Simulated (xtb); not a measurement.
xtb input:

```bash
xtb mol.xyz --gfn 2 --ohess tight --chrg 0 --uhf 1
```
mol.xyz:
```
17

C      1.99715774    -0.86537208     0.33009563
C      0.53356874    -0.42344586     0.49604110
C     -0.37700680    -1.00092534    -0.59586977
C     -1.64379446    -0.14719623    -0.38071825
C     -1.16750185     1.16253171     0.20117331
C      0.31915298     1.03412886     0.47410701
H      2.39195451    -0.52817140    -0.64121385
H      2.59017969    -0.39282570     1.13540191
H      2.08439220    -1.91939380     0.37288281
H      0.06743952    -0.79863712    -1.54704022
H     -0.57194963    -2.01816433    -0.41690894
H     -2.12757799     0.08924723    -1.37164834
H     -2.34110400    -0.65279570     0.20319555
H     -1.43578028     2.08932478    -0.40434192
H     -1.72938940     1.30632027     1.20094162
H      0.81955041     1.46154878    -0.41746981
H      0.62488322     1.57852692     1.37925335
```

Q: What final total energy does it print?

A: -18.39741 Eh (GFN2-xTB).
